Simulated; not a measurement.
Kr I, 36 electrons, occupied as [Kr]. All-electron calculation, scalar-relativistic Kohn-Sham, PBE, spin-unpolarised, spherical densities, point nucleus. Program: a radial shooting solver on a logarithmic mesh with Libxc functionals.

Normalised radial functions P(r) = r R(r), r in bohr:

r,2s,3p
0.001602,0.2299,0.0017
0.002086,0.2913,0.0028
0.002738,0.3696,0.0046
0.003594,0.4652,0.0076
0.00468,0.5758,0.0123
0.006143,0.7074,0.0202
0.007999,0.8485,0.0324
0.0105,0.9977,0.0525
0.01367,1.1282,0.0827
0.01795,1.2171,0.1302
0.02356,1.2144,0.2002
0.03067,1.0693,0.2952
0.04026,0.7162,0.4229
0.05242,0.1454,0.5678
0.06881,-0.6463,0.7124
0.09032,-1.5095,0.7980
0.1176,-2.1875,0.7484
0.1544,-2.4623,0.4817
0.201,-2.1981,-0.0092
0.2638,-1.5191,-0.6596
0.3463,-0.7794,-1.2325
0.451,-0.2885,-1.4767
0.5919,-0.0667,-1.3159
0.7708,-0.0094,-0.8961
1.012,-0.0006,-0.4468
1.317,0.0000,-0.1632
1.729,0.0000,-0.0382
2.27,0.0000,-0.0053
2.955,0.0000,-0.0004
3.879,0.0000,0.0000
5.051,0.0000,0.0000
6.63,0.0000,0.0000

2s: eigenvalue -1864.5 eV, 1 radial node at r = 0.0554 bohr, <r> = 0.184 bohr, 90 % of the charge inside 0.284 bohr. 3p: eigenvalue -195.19 eV, 1 radial node at r = 0.200 bohr, <r> = 0.541 bohr, 90 % of the charge inside 0.824 bohr.

The run behind this needed 0.11 s on one thread (processor not recorded).
